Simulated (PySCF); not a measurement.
Computed properties of fluoro(fluorosilyl)silane (F₂H₄Si₂), SMILES F[SiH2][SiH2]F

fluoro(fluorosilyl)silane (F2H4Si2), SMILES F[SiH2][SiH2]F. The structure is a stationary point at r2SCAN-D4/def2-SVP. One conformer was computed; it need not be the lowest. All values are computed for the isolated molecule unless a solvent is named; none is compared with measurement here.

**Structure.** The optimised structure has C2 symmetry. All 18 harmonic modes at r2SCAN-D4/def2-SVP (PySCF) are real, so it is a minimum. With heavy atoms numbered as in [SiH2:1]([F:2])[SiH2:3][F:4], the shortest bond between them is Si1–F2 at 1.632 Å and the longest Si1–Si3 at 2.347 Å.

**Vibrations.** The strongest infrared lines (harmonic, unscaled, degenerate partners summed) lie at 865 cm⁻¹ (401 km/mol, H 52 %, Si 24 %, F 23 %), 2235 cm⁻¹ (192 km/mol, H 96 %), 2222 cm⁻¹ (121 km/mol, H 97 %). The softest mode is at 62 cm⁻¹ and the zero-point energy is 25.0 kcal/mol.

**Electronic structure.** CAM-B3LYP/def2-TZVP (PySCF) places the frontier levels at -9.84 and 0.01 eV, a gap of 9.85 eV, and gives a dipole moment of 2.03 D and a mean polarisability of 51.7 bohr³.

**Excitations.** TDDFT-CAM-B3LYP/def2-SVPD (PySCF) has S1 at 6.31 eV (197 nm, f = 0.010, weak); the most intense of the 10 singlets computed lies at 8.81 eV (f = 0.52). T1 (TDA) is at 5.53 eV. No vertical singlet excitation falls in the visible range (under 3.1 eV).

**NMR.** GIAO shifts at KT2/pcSseg-1 (PySCF) (non-relativistic, atoms alike by connectivity averaged): ¹H at 6.0 ppm against TMS; ²⁹Si at 10.0 ppm against TMS; ¹⁹F at -301.8 ppm against CFCl3.
